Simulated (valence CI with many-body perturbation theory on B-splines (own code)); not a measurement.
# Rg⁸⁺: calculated level list

Calculated by valence CI with perturbative core correlation (CI+MBPT): three valence electrons over a frozen Dirac-Fock core [Rn] 5f14, radial functions for each j: 9 s, 9 p, 10 d, 8 f, 5 g, 3 h, 1 i, with the one-electron correlation potential Σ1 (screened to all orders), the two-electron term Σ2, the three-electron term Σ3, Breit, model QED; selected single and double excitations, second order for the rest, scaled by the run's own slope (own B-spline code, finite nucleus).

No measured levels were compared; by estimate terms of the open shell hold to 2 to 4 % of their energy, and close levels can change places; different configurations can be misplaced against each other by 1,000 to 8,000 cm⁻¹. Core correlation moves these levels by up to 16000 cm⁻¹, and in measured spectra 5 to 20 % of such shifts remained as error; rates that hang on mixing are uncertain with them. The list stops below the first excitations out of the core. The start configuration was taken from a lighter ion of the sequence.

Levels 1 to 45 of 50, with energies above the lowest level, (6d3/2^3) J=3/2. "Leading %" is the weight of the configuration and term that name the level; weights of strongly mixed levels are sums over their largest components and can fall short. In the jj column 3d3/2^4 stands for four electrons in 3d with j = 3/2. Lifetimes count E1, E2, E3, M1 and M2 decay at the calculated energies, and are blank where another channel may lead or the interval is too uncertain; long ones can be off by a factor of two.

```tsv
No.	Configuration	Term	J	E (eV)	Leading %	Lifetime	g	Second component	Leading jj
1	6d³	⁴F	3/2	0.000	54		0.665	33 % 6d³ ²D	6d3/2^3 (95 %)
2	6d³	⁴F	5/2	3.343	86	1.88 ms	1.052	12 % 6d³ ²D	6d3/2^2 6d5/2 (97 %)
3	6d³	⁴P	3/2	4.040	38	2.25 ms	1.218	31 % 6d³ ²P	6d3/2^2 6d5/2 (96 %)
4	6d³	⁴F	7/2	4.438	44	78.3 ms	1.074	43 % 6d³ ²G	6d3/2^2 6d5/2 (91 %)
5	6d³	⁴P	1/2	4.555	57	5.85 ms	1.813	42 % 6d³ ²P	6d3/2^2 6d5/2 (98 %)
6	6d³	²G	9/2	4.615	42		1.065	41 % 6d³ ²H	6d3/2^2 6d5/2 (97 %)
7	6d³	⁴P	5/2	6.865	53	6.63 ms	1.351	28 % 6d³ ²D	6d3/2^2 6d5/2 (81 %)
8	6d³	⁴F	7/2	7.793	55	885 μs	1.087	42 % 6d³ ²G	6d3/2 6d5/2^2 (94 %)
9	6d³	⁴F	9/2	8.260	53	1.56 ms	1.141	43 % 6d³ ²H	6d3/2 6d5/2^2 (94 %)
10	6d³	⁴P	3/2	8.714	43	680 μs	1.159	38 % 6d³ ²D	6d3/2 6d5/2^2 (97 %)
11	6d³	²P	1/2	8.807	55	1.16 ms	1.523	43 % 6d³ ⁴P	6d3/2 6d5/2^2 (97 %)
12	6d³	²H	11/2	9.397	100	3.43 ms	1.090		6d3/2 6d5/2^2 (100 %)
13	6d³	²D	5/2	9.466	46	1.46 ms	1.195	23 % 6d³ ²F	6d3/2 6d5/2^2 (82 %)
14	6d³	²D	5/2	9.965	45	2.14 ms	1.121	35 % 6d³ ²F	6d3/2 6d5/2^2 (91 %)
15	6d³	²F	7/2	10.286	83	2.55 ms	1.107	14 % 6d³ ²G	6d3/2 6d5/2^2 (95 %)
16	6d³	²D	3/2	11.946	53	940 μs	1.040	34 % 6d³ ²P	6d3/2 6d5/2^2 (69 %)
17	6d³	²G	9/2	12.590	53	689 μs	1.146	30 % 6d³ ⁴F	6d5/2^3 (95 %)
18	6d²7s	⁴F	3/2	13.849	77	373 μs	0.511	15 % 6d²7s ²D	6d3/2^2 7s (89 %)
19	6d³	²D	3/2	14.230	67	678 μs	0.945	17 % 6d³ ²P	6d5/2^3 (65 %)
20	6d²7s	⁴F	5/2	14.640	55	217 μs	1.043	21 % 6d²7s ²F	6d3/2^2 7s (89 %)
21	6d³	²D	5/2	15.270	63	452 μs	1.164	20 % 6d³ ²F	6d5/2^3 (87 %)
22	6d²7s	⁴P	1/2	16.646	71	151 μs	2.366	20 % 6d²7s ²S	6d3/2^2 7s (88 %)
23	6d²7s	⁴F	7/2	17.972	91	190 μs	1.226	7 % 6d²7s ²F	6d3/2 6d5/2 7s (97 %)
24	6d²7s	⁴F	5/2	18.636	40	163 μs	1.144	21 % 6d²7s ⁴P	6d3/2 6d5/2 7s (92 %)
25	6d²7s	⁴P	3/2	19.201	86	157 μs	1.591	9 % 6d²7s ²D	6d3/2 6d5/2 7s (99 %)
26	6d²7s	⁴F	9/2	19.539	53	175 μs	1.230	46 % 6d²7s ²G	6d3/2 6d5/2 7s (86 %)
27	6d²7s	²F	5/2	19.734	50	120 μs	1.168	37 % 6d²7s ⁴P	6d3/2 6d5/2 7s (96 %)
28	6d²7s	²D	3/2	20.450	43	131 μs	1.036	34 % 6d²7s ²P	6d3/2 6d5/2 7s (87 %)
29	6d²7s	²G	7/2	20.499	70	145 μs	0.962	28 % 6d²7s ²F	6d3/2 6d5/2 7s (98 %)
30	6d²7s	²P	1/2	21.226	76	112 μs	1.058	17 % 6d²7s ⁴P	6d3/2 6d5/2 7s (90 %)
31	6d²7s	²G	9/2	23.052	53	132 μs	1.214	46 % 6d²7s ⁴F	6d5/2^2 7s (87 %)
32	6d²7s	²D	5/2	23.934	53	116 μs	1.331	38 % 6d²7s ⁴P	6d5/2^2 7s (98 %)
33	6d²7s	²F	7/2	24.264	63	97.2 μs	1.081	27 % 6d²7s ²G	6d5/2^2 7s (96 %)
34	6d²7s	²P	3/2	25.147	60	97.5 μs	1.162	29 % 6d²7s ²D	6d5/2^2 7s (88 %)
35	6d²7p	⁴G°	5/2	26.312	54	292 ps	0.740	36 % 6d²7p ²F°	6d3/2^2 7p1/2 (98 %)
36	6d²7s	²S	1/2	27.141	75	89.5 μs	1.913	12 % 6d²7s ²P	6d5/2^2 7s (95 %)
37	6d²7p	²D°	3/2	27.522	41	79.8 ps	0.760	37 % 6d²7p ⁴F°	6d3/2^2 7p1/2 (96 %)
38	6d²7p	⁴D°	1/2	29.212	43	92.6 ps	0.673	37 % 6d²7p ²P°	6d3/2^2 7p1/2 (95 %)
39	6d7s²	²D	3/2	30.925	96	850 ns	0.800		6d3/2 7s^2 (96 %)
40	6d²7p	⁴G°	7/2	30.943	58	147 ps	1.020	15 % 6d²7p ²G°	6d3/2 6d5/2 7p1/2 (99 %)
41	6d²7p	⁴F°	5/2	31.058	36	104 ps	1.095	20 % 6d²7p ⁴D°	6d3/2 6d5/2 7p1/2 (99 %)
42	6d²7p	²D°	3/2	31.887	29	106 ps	1.189	28 % 6d²7p ⁴D°	6d3/2 6d5/2 7p1/2 (97 %)
43	6d²7p	⁴P°	1/2	32.170	44	98.4 ps	1.725	28 % 6d²7p ⁴D°	6d3/2 6d5/2 7p1/2 (99 %)
44	6d²7p	²H°	9/2	32.386	42	121 ps	1.054	35 % 6d²7p ²G°	6d3/2 6d5/2 7p1/2 (95 %)
45	6d²7p	²D°	5/2	32.493	27	73.4 ps	1.116	20 % 6d²7p ²F°	6d3/2 6d5/2 7p1/2 (96 %)
```

The ionisation energy to 6d² ³F2 of the next ion comes out as 116.82 eV. All 50 levels together are meant to be complete up to 36.683 eV.

The calculation behind this needed 2.9 min on one thread of Intel Xeon at 2.3 GHz. The host was shared with other jobs, which can slow a run.
